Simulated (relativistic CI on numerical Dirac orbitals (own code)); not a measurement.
Slater and spin-orbit integrals, Ra⁶⁷⁺

Calculated at this level of theory: Dirac-Coulomb-Breit CI, KLI orbitals optimised for each configuration, model QED (radiative potential, 1s self-energy scaled to tabulated hydrogen-like ionisation energies), unscaled Slater integrals (own radial code, finite nucleus).

Slater integrals F^k, G^k are unscaled and averaged over j, outside the closed core [Ne]; ζ comes from projecting the Hamiltonian with its Breit term on Σ l·s of the shell.

- 3s2.3p6.3d3: F^2(3d,3d) = 757210, F^4(3d,3d) = 489680, ζ(3d) = 541890 cm⁻¹; <r>(3d) = 0.1352, <r^2>(3d) = 0.02115 (bohr units).
- 3s2.3p5.3d4: ζ(3p) = 4.22e+06, F^2(3d,3d) = 756450, F^4(3d,3d) = 489170, F^2(3p,3d) = 652290, G^1(3p,3d) = 687020, G^3(3p,3d) = 460100, ζ(3d) = 538610 cm⁻¹; <r>(3p) = 0.1502, <r^2>(3p) = 0.02626, <r>(3d) = 0.1354, <r^2>(3d) = 0.02119 (bohr units).
- 3s.3p6.3d4: F^2(3d,3d) = 756240, F^4(3d,3d) = 489030, G^2(3s,3d) = 546170, ζ(3d) = 540630 cm⁻¹; <r>(3s) = 0.15, <r^2>(3s) = 0.02582, <r>(3d) = 0.1354, <r^2>(3d) = 0.0212 (bohr units).

Task: Give the Racah parameters of the d shell in 3s2.3p6.3d3.

Result: B = F²/49 − 5F⁴/441 = 9901 cm⁻¹ and C = 35F⁴/441 = 38864 cm⁻¹.

Averages of the first 10 configurations, taken without configuration mixing, which lowers the lowest level and can move excited configurations by several eV; other configurations of the list can lie among them:

| Configuration | Parity | States | Average energy above the lowest level (eV) |
| --- | --- | --- | --- |
| 3s2.3p6.3d3 | even | 120 | 307.7 |
| 3s2.3p5.3d4 | odd | 1260 | 1048.7 |
| 3s.3p6.3d4 | even | 420 | 1872.0 |
| 3s2.3p6.3d2.4s | even | 90 | 3263.7 |
| 3s2.3p6.3d2.4p | odd | 270 | 3580.6 |
| 3s2.3p6.3d2.4d | even | 450 | 3877.7 |
| 3s2.3p5.3d3.4s | odd | 1440 | 3992.0 |
| 3s2.3p6.3d2.4f | odd | 630 | 4063.5 |
| 3s2.3p5.3d3.4p | even | 4320 | 4309.3 |
| 3s.3p6.3d3.4s | even | 480 | 4819.5 |

Run time: the calculation behind this took 1.3 s of wall time on one thread of Arm Neoverse V2. The host was shared with other jobs.
